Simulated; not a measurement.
Reactions of `NB[SiH2]Cl`.

Computed with an electronic-structure code on PBE0-D4/def2-TZVP structures; ΔE is electronic, products minus reactants. CBS: MP2 limit from def2 TZ/QZ plus the TZ coupled-cluster correction, frozen cores. This one scheme is used for every species. DFT in def2-TZVPP. def2 core potentials past Kr. For Br, Ge, In outer-core shells are correlated without core-valence functions, which leaves a few kJ/mol of doubt a bond. Scalar relativity is left out up to krypton. One conformer a species, not always the lowest.

```csv
reaction,HF/CBS(def2) (kJ/mol),B2PLYP (kJ/mol),CCSD/CBS(def2) (kJ/mol)
`NB[SiH2]Cl` + `[SH][GeH3]` → `NB[S][GeH3]` + `[SiH3]Cl`,-85,-83,-81
`NB[SiH2]Cl` + `C=C[SiH3]` → `[SiH3]/C=C\[SiH2]Cl` + `BN`,-7,-9,-10
`NB[SiH2]Cl` + `[AlH3]` → `[AlH2][SiH2]Cl` + `BN`,-18,-17,-17
`NB[SiH2]Cl` + `[OH][InH][Br]` → `Cl[SiH2]BBr` + `[NH2][InH][OH]`,205,188,182
`NB[SiH2]Cl` + `F[SiH2]C#[C][GeH3]` → `F[SiH2]C#C[SiH2]Cl` + `N[BH][GeH3]`,-23,-28,-29
`NB[SiH2]Cl` + `N[SiH2]C[SiH2]Cl` → `NBC[SiH2]Cl` + `N[SiH2][SiH2]Cl`,-15,-16,-15
`NB[SiH2]Cl` + `C=C=CF` → `FB[SiH2]Cl` + `C=C=CN`,-30,-20,-21
```

(1) Give the CCSD(T)/CBS values in the same order. (An estimate is asked.)

Largest T1 diagnostic: 0.016, for `[NH2][InH][OH]`.

## Answers

(1) The calculation gave: -82, -11, -17, 179, -29, -15, -19 kJ/mol.

Wall times of runs on species here (4 to 13 atoms): PBE0-D4/def2-TZVPP single point (21 runs), 0.35 to 8.5 s each; PBE0-D4/def2-TZVP vibrational analysis (18 runs), 6 s to 9 min each. They ran on 2 to 4 threads of various AMD EPYC, Arm Neoverse and Intel Xeon processors (where recorded). Some hosts were shared, so the times are rough. The program was a development build.
